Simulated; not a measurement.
Two isomers of CH4BNO: A = `OB1CN1`, B = `BN=CO`.

Isolated molecules relaxed with PBE0-D4/def2-TZVP; ΔE leaves out vibrations. CCSD(T)/CBS adds triple-zeta CCSD(T) − MP2 to the extrapolated MP2 energy (def2 sets, frozen cores). Functionals use def2-TZVPP. Each species was taken in one conformer, which may not be the lowest.

**Question.** Which is lower in electronic energy at CCSD(T)/CBS, and by how much? (Best estimate.)

**Answer.** The calculation gave: A, by 14.2 kcal/mol.

**Question.** Give E(B) − E(A) in kcal/mol with CCSD/def2-TZVPP, B2PLYP, PBE0-D4, ωB97M-V, MP2/def2-TZVPP, BLYP-D4, r2SCAN-D4. (Best estimate.)

**Answer.** The program gave: CCSD/def2-TZVPP 13.7, B2PLYP 11.4, PBE0-D4 14.2, ωB97M-V 14.3, MP2/def2-TZVPP 15.4, BLYP-D4 6.8, r2SCAN-D4 12.0. None reverses the order clearly.

**Question.** Does the order hold for the free energy at 298.15 K (harmonic terms from PBE0-D4)? (Best estimate.)

**Answer.** Computed: Yes: G(B) − G(A) = +11.9 kcal/mol, for one conformer each.

Largest T1 diagnostic: 0.015.

In def2-TZVPP, CCSD(T) changes the Hartree–Fock value by +3.2 kcal/mol (the triples alone add −0.7 kcal/mol) and MP2 changes it by +5.6 kcal/mol. From PBE to PBE0 (25 % exact exchange), in def2-TZVPP and without D4, E(B) − E(A) moves by +3.0 kcal/mol.

Wall-clock times of runs on species here (8 atoms): BLYP-D4/def2-TZVPP single point (2 runs), 1.9 to 3 s each; r2SCAN-D4/def2-TZVPP single point (2 runs), 4.2 to 6.5 s each; PBE0-D4/def2-TZVP relaxation (2 runs), 36 to 64 s each; PBE0-D4/def2-TZVP vibrational analysis (2 runs), 75 s to 2 min each. They ran on 2 threads of Arm Neoverse N1 or Arm Neoverse V1. The hosts were shared with other jobs. The program was a development build.
